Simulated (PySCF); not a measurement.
# Simulated absorption spectrum

Compound: Au(CO)Br, CAuBrO (singlet state).
SMILES: `[O+]#[C-]->[Au][Br]`

Method: PySCF, TDDFT CAM-B3LYP/def2-SVPD, vertical, gas phase, core orbitals frozen in the response, def2 core potentials past Kr. Geometry: PBE0-D3(BJ)/def2-SVP; no solvent, vibrations or thermal averaging. Spin–orbit coupling is left out.

Computed states:

| state | E (eV) | f |
| --- | --- | --- |
| S1 | 4.72 | 0.0000 |
| S2 | 4.79 | 0.0000 |
| S3 | 4.79 | 0.0000 |
| S4 | 5.38 | 0.035 |
| S5 | 5.38 | 0.035 |
| S6 | 5.51 | 0.283 |
| S7 | 6.16 | 0.0000 |
| S8 | 6.16 | 0.0000 |
| S9 | 6.23 | 0.036 |
| S10 | 6.23 | 0.036 |

Each state is given a Gaussian of 0.25 eV full width at half maximum, with ε(max) = 2.175×10⁸ f / Δν̃ (Δν̃ the width in cm⁻¹). The width is an assumption, not a result. The curve ends short of the highest state used, and states not computed would add to its high-energy end.

(1) Give the broadened spectrum and its maxima.

(2) Coming from long wavelengths, where does ε first pass 100 L mol⁻¹ cm⁻¹?

(3) Does any computed singlet lie in the visible range?

(4) On this curve, what absorbance would a 10⁻³ mol/L sample give at 222 nm over a 1 cm path?

Answers

(1) 
| λ (nm) | ε (L mol⁻¹ cm⁻¹) |
| --- | --- |
| 220.1 | 16238 |
| 221.6 | 23355 |
| 223.2 | 30040 |
| 224.7 | 33779 |
| 226.2 | 34180 |
| 227.7 | 31429 |
| 229.2 | 26528 |
| 230.8 | 20362 |
| 232.3 | 14813 |
| 233.8 | 10123 |
| 235.3 | 6513 |
| 236.8 | 3944 |
| 238.3 | 2243 |
| 239.9 | 1144 |
| 241.4 | 567 |
| 242.9 | 263 |
| 244.4 | 114 |
| 245.9 | 46 |
| 247.5 | 16 |
| 249.0 | 6 |
| 250.5 | 2 |
| 252.0 | 1 |
| 253.5 | 0 |
| 255.1 | 0 |
| 256.6 | 0 |
| 258.1 | 0 |
| 259.6 | 0 |
| 261.1 | 0 |
| 262.6 | 0 |
| 264.2 | 0 |
| 265.7 | 0 |
| 267.2 | 0 |
| 268.7 | 0 |
| 270.2 | 0 |
| 271.8 | 0 |
| 273.3 | 0 |
| 274.8 | 0 |
| 276.3 | 0 |
| 277.8 | 0 |
| 279.3 | 0 |
| 280.9 | 0 |
| 282.4 | 0 |
| 283.9 | 0 |
| 285.4 | 0 |

Maxima: 226 nm (5.50 eV), ε about 34000, made up of S6 (88%) (ε in L mol⁻¹ cm⁻¹; maxima over ε = 5, shares over 10%).

(2) At about 245 nm (5.07 eV), 0.35 eV above S1.

(3) No computed singlet lies in the visible range (380 to 750 nm); the lowest, at 263 nm, stands 1.46 eV above its violet end (3.26 eV).

(4) 222 nm is 5.585 eV, where ε is about 25000 L mol⁻¹ cm⁻¹, so A = ε c l ≈ 25 (Beer–Lambert, with the gas-phase spectrum and the assumed width).

The vertical ionisation energy (ΔSCF) is 10.02 eV, 3.79 eV above S10.

Run time: the TDDFT CAM-B3LYP/def2-SVPD run behind this (4 atoms in its input) took 32 s of wall time on one thread (processor not recorded).
